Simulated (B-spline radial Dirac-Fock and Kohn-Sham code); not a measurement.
## The M5-N45N45 Auger spectrum of Cm⁶⁺

System: Cm⁶⁺, [Rn] 5f4, inside a Watson sphere of charge -6 and radius 3 Å (a model of the Madelung potential; inside it an electron's potential energy is raised by 28.8 eV).

Input of the calculation (task.json; shells as n, l, electrons):

```json
{"items": [{
  "Z": 96,
  "q": 6,
  "cfg": [[1, 0, 2], [2, 0, 2], [2, 1, 6], [3, 0, 2], [3, 1, 6], [3, 2, 10], [4, 0, 2], [4, 1, 6], [4, 2, 10], [4, 3, 14], [5, 0, 2], [5, 1, 6], [5, 2, 10], [5, 3, 4], [6, 0, 2], [6, 1, 6]],
  "A": 247,
  "rrms": 5.8153,
  "watson": [-6, 3.0],
  "do": ["binding", "quiet", "double"]
}]}
```

Command: `python xray_run.py task.json out`

Calculated with a radial atomic solver, using Dirac-Fock ΔSCF + Breit + QED. The two-hole levels come from diagonalising the Coulomb interaction among the jj configurations; intensities are independent-particle Coulomb rates. Kinetic energies are from the vacuum level. Correlation energy is missing from these numbers. Open outer shells are spectators and are not coupled to the holes.

| kinetic energy (eV) | J | leading jj holes (weight) | leading LS term (weight) |
| --- | --- | --- | --- |
| 2042.7 | 0 | N4N4 (0.99) | ³P0 (0.52) |
| 2055.4 | 2 | N4N4 (1.00) | ³F2 (0.62) |
| 2103.8 | 4 | N4N5 (1.00) | ¹G4 (0.85) |
| 2104.7 | 1 | N4N5 (1.00) | ³P1 (1.00) |
| 2106.8 | 2 | N4N5 (1.00) | ³P2 (0.51) |
| 2111.8 | 3 | N4N5 (1.00) | ³F3 (1.00) |
| 2149.2 | 0 | N5N5 (0.99) | ¹S0 (0.52) |
| 2159.8 | 2 | N5N5 (1.00) | ¹D2 (0.49) |
| 2164.2 | 4 | N5N5 (1.00) | ³F4 (0.85) |

The intensity is shared as follows: 2164.2 eV 26.7 %, 2103.8 eV 21.4 %, 2159.8 eV 18.9 %, 2111.8 eV 10.4 %, 2106.8 eV 9.9 %, 2104.7 eV 6.4 %, 2149.2 eV 5.6 %, 2055.4 eV 0.5 %, 2042.7 eV 0.2 %.

The strongest line, by its leading LS label ³F4, lies at 2164.2 eV. The mean weight of the leading component is 1.00 in jj and 0.71 in LS coupling, so jj labels describe these levels better.
